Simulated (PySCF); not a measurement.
This script is equivalent to a calculation on Bk⁸⁸⁺ (berkelium, charge +88).

```python
from pyscf import gto, scf, dft, mp, cc
mol = gto.M(atom="Bk 0 0 0", charge=88, spin=1, symmetry="D2h",
            basis=gto.etbs([(0, 18, 78, 2.2), (1, 13, 100, 2.2), (2, 5, 390, 2.4), (3, 5, 580, 2.4), (4, 4, 870, 2.4)]),
            nucmod="G")
mf = scf.UHF(mol).sfx2c1e()
mf.irrep_nelec = {'Ag': (2, 2), 'B1u': (1, 1), 'B2u': (1, 1), 'B3u': (1, 0)}
mf.kernel()
```

Q: What total energy does it give?

A: -19416.05628 hartree (calculated).

Q: Which occupied shell lies highest, and where?

A: 2p β, at -30309.0 eV.

Q: What is ⟨S²⟩, and what would a pure spin state give?

A: 0.750, against 0.75.

Spin-orbit coupling, absent here, splits the open shell strongly.
